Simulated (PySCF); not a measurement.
C2Cl3, SMILES C(Cl)(Cl)=[C]Cl (connectivity only; charge and spin as stated), charge +1, multiplicity 1. Atoms are numbered in the order given.

```xyz
5

Cl     0.0000     0.0000    -2.4175
C      0.0000     0.0000    -0.8461
C      0.0000     0.0000     0.4661
Cl     0.0000    -1.4994     1.2758
Cl     0.0000     1.4994     1.2758
```
Charge +1, spin multiplicity 1.

Coordinates come from a B3LYP-D3(BJ)/def2-SVP optimisation. The spin state was assumed, not searched. The isomer is the one that the SMILES or the coordinates give; other isomers of the formula were not compared.

Method: PBE/def2-TZVP in PySCF.

ESP charges are fitted to the potential on shells at 1.4 to 2.0 van der Waals radii. Atomic charges (e):

| atom | IAO | meta-Löwdin | ESP fit | Löwdin | Mulliken |
|---|---|---|---|---|---|
| Cl1 | 0.54 | 0.50 | 0.51 | (withheld) | 0.39 |
| C2 | 0.06 | 0.09 | 0.11 | (withheld) | 0.14 |
| C3 | -0.07 | -0.02 | -0.30 | (withheld) | 0.12 |
| Cl4 | 0.24 | 0.21 | 0.34 | (withheld) | 0.18 |
| Cl5 | 0.24 | 0.21 | 0.34 | (withheld) | 0.18 |

Q: What belongs in the gaps? (An estimate is asked for; the answer gives what the named calculation found.)

A: 
- Cl1, Löwdin: 0.90
- C2, Löwdin: -0.35
- C3, Löwdin: -0.84
- Cl4, Löwdin: 0.64
- Cl5, Löwdin: 0.64

Q: Give the Mayer and Wiberg (Löwdin basis) orders of the bonds. (The exact figures need the calculation; the answer reports its results.)

A: 
```json
[
 {"bond": "Cl1–C2", "Mayer": "1.70", "Wiberg": "2.42"},
 {"bond": "C2–C3", "Mayer": "1.67", "Wiberg": "2.05"},
 {"bond": "C3–Cl4", "Mayer": "1.22", "Wiberg": "1.83"},
 {"bond": "C3–Cl5", "Mayer": "1.22", "Wiberg": "1.83"}
]
```
